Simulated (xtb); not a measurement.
H2F4Ga2, singlet, at the geometry of the source list; xtb 6.7.1 with GFN-FF.

The xtb input:
```
$ xtb mol.xyz --gfnff --json

# file mol.xyz
8

Ga     1.26510000     0.00000000     0.00000000
Ga    -1.26510000     0.00000000    -0.00000000
H     -0.00000000     1.33270000    -0.00000000
F      2.08290000    -0.00000000     1.52740000
F      2.08290000    -0.00000000    -1.52740000
H     -0.00000000    -1.33270000    -0.00000000
F     -2.08290000    -0.00000000     1.52740000
F     -2.08290000    -0.00000000    -1.52740000
```

Predict the main parts of the log of this xtb run.


```
   ID    Z sym.   atoms
    1   31 Ga     1, 2
    2    1 H      3, 6
    3    9 F      4, 5, 7, 8

           -------------------------------------------------
          |                Calculation Setup                |
           -------------------------------------------------

molecular fragmentation (1/2 indicates fragments):
11111112
# atoms in fragment 1/2:     7     1
 fragment masses (1/2) :      198.46       19.00
CMA distance (Bohr)    :   5.348
constraining FC (au)   :  0.0500

          ==================== Thresholds ====================
          CN  :   150.00000
          rep :   500.00000
          disp:  2500.00000
          HB1 :   250.00000
          HB2 :   450.00000

          Pauling EN used:
          Z : 1  EN :  2.20
          Z : 9  EN :  3.98
          Z :31  EN :  1.81
          electric field strengths (au): 0.000

           -------------------------------------------------
          |           Force Field Initialization            |
           -------------------------------------------------

          distances ...
          ----------------------------------------
          generating topology and atomic info file ...
          pair mat ...
          computing topology distances matrix with Floyd-Warshall algo ...
          making topology EEQ charges ...
          #fragments for EEQ constrain: 1
          ----------------------------------------
          generating topology and atomic info file ...
          pair mat ...
          computing topology distances matrix with Floyd-Warshall algo ...
          making topology EEQ charges ...
          #fragments for EEQ constrain: 1
          rings ...
          # BATM   8
          # H in HB   0

  atom   neighbors  erfCN metchar sp-hybrid imet pi  qest     coordinates
    1  Ga      5    3.66   0.25         5    1    0   0.133    2.390693    0.000000    0.000000
    2  Ga      5    3.66   0.25         5    1    0   0.133   -2.390693    0.000000   -0.000000
    3  H       2    1.32   0.10         1    0    0   0.131   -0.000000    2.518438   -0.000000
    4  F       1    0.98   0.00         0    0    0  -0.132    3.936111   -0.000000    2.886368
    5  F       1    0.98   0.00         0    0    0  -0.132    3.936111   -0.000000   -2.886368
    6  H       2    1.32   0.10         1    0    0   0.131   -0.000000   -2.518438   -0.000000
    7  F       1    0.98   0.00         0    0    0  -0.132   -3.936111   -0.000000    2.886368
[...]
           -------------------------------------------------
          |                   G F N - F F                   |
          |          A general generic force-field          |
          |                  Version 1.0.3                  |
           -------------------------------------------------
          Number of HB bonds (bound hydrogen)     0
          Number of HB bonds (unbound hydrogen)   0
          Number of XB bonds                      0

         :::::::::::::::::::::::::::::::::::::::::::::::::::::
         ::                     SUMMARY                     ::
         :::::::::::::::::::::::::::::::::::::::::::::::::::::
         :: total energy              -0.488401426379 Eh    ::
         :: gradient norm              0.062762327442 Eh/a0 ::
         ::.................................................::
         :: bond energy               -0.462538869740 Eh    ::
         :: angle energy               0.010631972599 Eh    ::
         :: torsion energy             0.002632081257 Eh    ::
         :: repulsion energy           0.020634992082 Eh    ::
         :: electrostat energy        -0.056578718146 Eh    ::
         :: dispersion energy         -0.002976072467 Eh    ::
         :: HB energy                  0.000000000000 Eh    ::
         :: XB energy                  0.000000000000 Eh    ::
         :: bonded atm energy         -0.000206811964 Eh    ::
         :: external energy            0.000000000000 Eh    ::
         :: add. restraining           0.000000000000 Eh    ::
         :: total charge              -0.000000000000 e     ::
         :::::::::::::::::::::::::::::::::::::::::::::::::::::

           -------------------------------------------------
          |                Property Printout                |
           -------------------------------------------------

molecular dipole:
                 x           y           z       tot (Debye)
 q only:        0.000       0.000      -0.000       0.000

           -------------------------------------------------
          | TOTAL ENERGY               -0.488401426379 Eh   |
          | GRADIENT NORM               0.062762327442 Eh/α |
           -------------------------------------------------
########################################################################
[WARNING] Runtime exception occurred
-1- gfnff_setup: Could not read topology file.
########################################################################

normal termination of xtb
```
